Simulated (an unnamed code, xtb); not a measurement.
System: GaH2, charge 1, multiplicity 1. SMILES: [GaH2+]

Atoms: Ga1, H2, H3. Bonds: Ga1-H2, Ga1-H3.

Optimised bond lengths (Å) and angles (degrees) at several levels: GFN-FF with xtb; GFN1-xTB with xtb; r2SCAN/def2-TZVP with the unnamed code.

```json
[
 {"coordinate": "Ga1-H2", "GFN-FF": "1.638", "GFN1-xTB": "1.520", "r2SCAN/def2-TZVP": "1.522"},
 {"coordinate": "H2-Ga1-H3", "GFN-FF": "180.0", "GFN1-xTB": "180.0", "r2SCAN/def2-TZVP": "180.0"}
]
```
